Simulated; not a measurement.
The berkelium ion Bk3.25+, configuration [Xe] 4f14 5d10 5f(up 4, down 4) 6p6 6s(up 1, down 0.75) (fractional occupations, a model configuration). Calculated with a radial shooting solver on a logarithmic mesh with Libxc functionals: scalar-relativistic Kohn-Sham, r2SCAN, spin-polarised, spherical densities, finite nucleus; meta-GGA in the generalised Kohn-Sham scheme; Fermi nuclear charge, rms radius 5.82 fm (estimated from 0.836 A^(1/3) + 0.57 fm).

Unscreened Slater integrals over Kohn-Sham orbitals (cm^-1). They are taken over the spin-up orbitals.

integral    value
F0(5f,5f)  174160
F2(5f,5f)   86456
F4(5f,5f)   56390
F6(5f,5f)   41374
F0(5f,6p)  138570
F2(5f,6p)   61458
G2(5f,6p)   39975
G4(5f,6p)   29673
F0(5f,6s)  158640
G3(5f,6s)   49488
F0(6p,6p)  122830
F2(6p,6p)   67512
F0(6p,6s)  133730
G1(6p,6s)   83315
F0(6s,6s)  149870

Derived for the open shells (J is the average intra-shell exchange parameter used in DFT+U). 5f: F4/F2 = 0.652, F6/F2 = 0.479, J = (286 F2 + 195 F4 + 250 F6)/6435 = 7159 cm^-1.

Cost: the run behind this needed 0.34 s of wall time on one thread (processor not recorded).
